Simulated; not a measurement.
Removal energies from the berkelium ion Bk11+, [Hg] 5f2 6p4, by Delta-SCF beside the eigenvalue of the level emptied. All-electron calculation, scalar-relativistic Kohn-Sham, r2SCAN, spin-polarised, spherical densities, finite nucleus; meta-GGA in the generalised Kohn-Sham scheme; Fermi nuclear charge, rms radius of each element as measured or else 0.836 A^(1/3) + 0.57 fm. Program: a radial shooting solver on a logarithmic mesh with Libxc functionals. Open shells are filled with parallel spins first.

[
 {"removed from": "6p", "final configuration": "[Hg] 5f2 6p3", "Delta-SCF (eV)": "181.96", "-eigenvalue (eV)": "174.90"},
 {"removed from": "5f", "final configuration": "[Hg] 5f1 6p4", "Delta-SCF (eV)": "191.32", "-eigenvalue (eV)": "180.28"},
 {"removed from": "6s", "final configuration": "[Xe] 4f14 5d10 5f2 6s1 6p4", "Delta-SCF (eV)": "225.68", "-eigenvalue (eV)": "217.62"},
 {"removed from": "5d", "final configuration": "[Xe] 4f14 5d9 5f2 6s2 6p4", "Delta-SCF (eV)": "321.26", "-eigenvalue (eV)": "308.87"}
]

Timing: 5 timed runs behind this took 0.26 to 0.28 s of wall time each (median 0.26 s), on one thread (processor not recorded).
